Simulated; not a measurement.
Computed order of ionisation of roentgenium. At each step one electron was removed from each of the four highest sub-shells of the ion before, moves of one valence electron (up to charge 6) and the configuration listed by NIST were tried, and the lowest configuration was kept. Level of theory: Dirac Kohn-Sham, BLYP, spin-unpolarised, spherical densities, finite nucleus; Fermi nuclear charge, rms radius of each element as measured or else 0.836 A^(1/3) + 0.57 fm (a radial shooting solver on a logarithmic mesh with Libxc functionals). Sub-shells are occupied by j as written (lower j first in brackets).

species                  lowest configuration found  margin to the next tried (eV)  IE (eV)
Rg14+                  [Hg] 5f14 6p(1/2: 2, 3/2: 1)                         30.173   275.56
Rg15+                  [Hg] 5f14 6p(1/2: 2, 3/2: 0)                         32.933   331.66
Rg16+    [Hg] 5f(5/2: 6, 7/2: 7) 6p(1/2: 2, 3/2: 0)                          6.458   361.40
Rg17+    [Hg] 5f(5/2: 6, 7/2: 6) 6p(1/2: 2, 3/2: 0)                          6.648   391.78
Rg18+    [Hg] 5f(5/2: 6, 7/2: 5) 6p(1/2: 2, 3/2: 0)                          6.840   422.81
Rg19+    [Hg] 5f(5/2: 6, 7/2: 4) 6p(1/2: 2, 3/2: 0)                          4.052   454.08
Rg20+    [Hg] 5f(5/2: 6, 7/2: 4) 6p(1/2: 1, 3/2: 0)                          0.378   479.08
Rg21+                       [Hg] 5f(5/2: 6, 7/2: 4)                          3.043   510.13
Rg22+                       [Hg] 5f(5/2: 6, 7/2: 3)                          7.439   543.25
Rg23+                       [Hg] 5f(5/2: 6, 7/2: 2)                          7.641   576.95
Rg24+                       [Hg] 5f(5/2: 6, 7/2: 1)                          7.846   611.21
Rg25+                       [Hg] 5f(5/2: 6, 7/2: 0)                          8.054   654.29
Rg26+                       [Hg] 5f(5/2: 5, 7/2: 0)                         11.646   690.09
Rg27+                       [Hg] 5f(5/2: 4, 7/2: 0)                          6.541   726.42

Spin polarisation and multiplet splitting are left out, so open shells lie too high by an amount that depends on their filling.

Cost: 15 timed runs behind this took 0.22 to 0.25 s of wall time each (median 0.24 s), on one thread (processor not recorded).
